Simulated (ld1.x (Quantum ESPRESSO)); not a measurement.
**PBE PAW dataset for protactinium, scalar-relativistic all-electron reference.**

- Element: protactinium
- Generator: ld1.x (Quantum ESPRESSO) 7.5
- Type: PAW
- Functional: PBE
- Relativity: scalar-relativistic
- Frozen core: [Rn]
- Valence charge: 5
- Reference configuration: 5f2 6d1 7s2 7p0
- Partial waves: 7s (bound): rcut 3.25, rcutus 3.70 bohr; 7s channel at 2 Ry: rcut 3.25, rcutus 3.70 bohr; 7p (bound, empty): rcut 3.30, rcutus 3.75 bohr; 7p channel at 4.9 Ry: rcut 3.30, rcutus 3.75 bohr; 6d (bound): rcut 3.75, rcutus 4.45 bohr; 6d channel at 2.45 Ry: rcut 3.75, rcutus 4.45 bohr; 5f (bound): rcut 1.20, rcutus 1.55 bohr; 5f channel at 3.55 Ry: rcut 1.20, rcutus 1.55 bohr
- Local potential: all-electron potential smoothed inside 2.40 bohr (lloc = -1)
- Core correction: Bessel-smoothed model core inside 1.50 bohr
- Augmentation charge: PSQ, radius 0.90 bohr

All-electron outer shells of the reference configuration (PBE, scalar-relativistic, ld1.x):

| shell | level (eV) | outermost node (bohr) | outermost maximum (bohr) |
| --- | --- | --- | --- |
| 6s | -45.67 | 0.80 | 1.39 |
| 6p | -22.40 | 0.91 | 1.65 |
| 7s | -4.16 | 1.79 | 3.54 |
| 6d | -2.37 | 1.10 | 2.46 |
| 5f | -2.35 | 0.45 | 1.11 |
| 7p | -1.16 | 2.27 | 5.02 |

Question: Does this generation succeed?

Answer: No. ld1.x (Quantum ESPRESSO) 7.5 stopped with "new_paw_hamiltonian: negative rho": the spherical valence density built from the smooth waves and the augmentation charge turned negative at some radius.

Run time: the run behind this lasted 0.21 s of wall time on one thread (processor not recorded).
